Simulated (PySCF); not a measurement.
Electron correlation in No⁷¹⁺ (nobelium, charge +71)

[Ar] 3d10 4s2 4p1, 2P determinant. All numbers are calculated (PySCF 2.14, the non-relativistic Hamiltonian (point nucleus), in an even-tempered Gaussian basis (17 s from 12 bohr⁻², ratio 2.5; 11 p from 16 bohr⁻², ratio 2.5; 7 d from 29 bohr⁻², ratio 2.5; 4 f from 75 bohr⁻², ratio 2.7; 4 g from 110 bohr⁻², ratio 2.7)). Frozen: [Ne]; 21 electrons correlated; the 26 highest virtual orbitals of each spin left out.

MP2 pair energies summed by pair of shells (mhartree):

| pair | energy | share (%) |
| --- | --- | --- |
| 3d-3d | -412.42 | 39.4 |
| 3p-3d | -219.46 | 21.0 |
| 4s-4s | -78.07 | 7.5 |
| 3d-4s | -74.54 | 7.1 |
| 3p-3p | -60.61 | 5.8 |
| 4s-4p | -52.06 | 5.0 |
| 3s-3d | -42.82 | 4.1 |
| 3d-4p | -32.52 | 3.1 |
| 3s-3p | -26.18 | 2.5 |
| 3p-4s | -25.16 | 2.4 |
| 3p-4p | -11.16 | 1.1 |
| 3s-3s | -4.45 | 0.4 |
| 3s-4s | -4.38 | 0.4 |
| 3s-4p | -2.23 | 0.2 |

Total MP2 correlation energy: -1046.0 mhartree.

At this charge a non-relativistic calculation is a model, useful for the Z dependence of the correlation energy.
